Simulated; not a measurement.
Results of a calculation; reference values are marked as such.
Am IV, 92 electrons, occupied as [Rn] 5f6. Code: a radial shooting solver on a logarithmic mesh with Libxc functionals. Model: non-relativistic Kohn-Sham, r2SCAN, spin-polarised, spherical densities, point nucleus; open shells are filled with parallel spins first (spin-orbit coupling, left out, can overturn this in heavy ions); meta-GGA in the generalised Kohn-Sham scheme; relativity is left out, which matters for an element this heavy.

Normalised radial functions P(r) = r R(r), r in bohr:

```
   r/bohr * 5f up (the largest magnitude, 1.01, reaches the edge; | marks zero)
0.0006116                             *
0.0008222                             *
 0.001105                             *
 0.001486                             *
 0.001998                             *
 0.002687                             *
 0.003583                             *
 0.004817                             *
 0.006477                             *
 0.008708                             *
  0.01171                             *
  0.01562                             *
  0.02099                             *
  0.02823                             *
  0.03795                             *
  0.05102                             |*
   0.0686                             | *
  0.09149                             |    *
    0.123                             |       *
   0.1654                             |           *
   0.2223                             |             *
   0.2989                             |         *
   0.4019                             *
   0.5361               *             |
   0.7207    *                        |
    0.969  *                          |
    1.303       *                     |
    1.752                *            |
    2.355                       *     |
    3.141                           * |
    4.223                             *
    5.677                             *
```

5f up: eigenvalue -38.310 eV, 1 radial node at r = 0.402 bohr, <r> = 1.13 bohr, 90 % of the charge inside 1.76 bohr.

Timing: the run behind this needed 0.32 s on one thread (processor not recorded).
